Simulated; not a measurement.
C3H3AgO⁺, that is Ag(CO)(vinyl) with one electron fewer. The state is a doublet with charge 1. Geometry r2SCAN-D4/def2-SVP, that of the neutral singlet.

```
atom   x (Å)   y (Å)   z (Å)
 Ag1  -0.489  -0.417  -0.968
  C2  -1.233  -0.407  -2.834
  O3  -1.654  -0.379  -3.887
  C4   0.265  -0.401   0.934
  C5   0.798   0.668   1.558
  H6   0.249  -1.332   1.524
  H7   0.876   1.655   1.085
  H8   1.188   0.613   2.586
```

In the def2 sets Ag takes a core potential; there is no spin–orbit coupling.

Q: Estimate the α-spin orbital energies around the gap (eV) with PBE-D4/def2-TZVP, r2SCAN-D4/def2-TZVP, PBE0-D4/def2-TZVP.

A: 
| orbital | PBE-D4/def2-TZVP | r2SCAN-D4/def2-TZVP | PBE0-D4/def2-TZVP |
| --- | --- | --- | --- |
| HOMO−5 | -14.73 | -15.03 | -16.55 |
| HOMO−4 | -14.71 | -15.03 | -16.54 |
| HOMO−3 | -14.70 | -15.02 | -16.39 |
| HOMO−2 | -14.14 | -14.46 | -15.66 |
| HOMO−1 | -12.25 | -12.54 | -13.53 |
| HOMO | -12.01 | -12.19 | -13.14 |
| LUMO | -8.17 | -7.96 | -7.11 |
| LUMO+1 | -8.15 | -7.93 | -7.07 |
| LUMO+2 | -6.36 | -6.10 | -5.23 |
| LUMO+3 | -5.37 | -5.06 | -4.46 |
| LUMO+4 | -4.80 | -4.36 | -3.90 |
| LUMO+5 | -4.24 | -3.77 | -3.37 |
| β HOMO | -11.90 | -12.12 | -13.00 |
| β LUMO | -11.46 | -11.20 | -10.38 |

Wall-clock times with 8 atoms in the input: PBE-D4/def2-TZVP single point, 2.6 s; PBE0-D4/def2-TZVP single point, 6.5 s; r2SCAN-D4/def2-TZVP single point, 6.5 s. They ran on 4 threads of Arm Neoverse V2. Each time covers all that its run computed. The hosts were shared with other jobs. The program was a development build.
